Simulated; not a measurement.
All-electron atom: the molybdenum ion Mo3+ in [Ar] 3d10 4s1.5 4p6 4d3.5 (fractional occupations, a model configuration). Method: scalar-relativistic Kohn-Sham, revPBE, spin-polarised, spherical densities, point nucleus; open shells are filled with parallel spins first (spin-orbit coupling, left out, can overturn this in heavy ions); computed with a radial shooting solver on a logarithmic mesh with Libxc functionals.

Normalised radial functions P(r) = r R(r), r in bohr:

```
   r/bohr * 3d up, o 4d up, + 4d down (the largest magnitude, 1.57, reaches the edge; | marks zero, & curves that meet)
 0.002666                             &
   0.0035                             &
 0.004557                             &
 0.005981                             &
 0.007788                             &
  0.01022                             &
  0.01331                             &
  0.01747                             &
  0.02275                             &
  0.02986                             &*
  0.03889                             &*
  0.05063                             |&*
  0.06646                             |&  *
  0.08654                             | &   *
   0.1136                             |  &      *
   0.1479                             |    &         *
   0.1942                             |     &              *
   0.2528                             |      &                 *
   0.3318                             |     &                    *
   0.4321                             |  &                    *
   0.5672                           & |                 *
   0.7385                     &       |          *
   0.9694                &            |    *
    1.262              &              | *
    1.644                &            *
    2.157                   &         *
    2.809                       +o    *
    3.687                           & *
    4.801                            &*
```

3d up: eigenvalue -255.77 eV, 0 radial nodes, <r> = 0.415 bohr, 90 % of the charge inside 0.663 bohr. 4d up: eigenvalue -34.902 eV, 1 radial node at r = 0.525 bohr, <r> = 1.58 bohr, 90 % of the charge inside 2.42 bohr. 4d down (empty): eigenvalue -31.509 eV, 1 radial node at r = 0.524 bohr, <r> = 1.61 bohr, 90 % of the charge inside 2.49 bohr.

The run behind this took 0.24 s of wall time on one thread (processor not recorded).
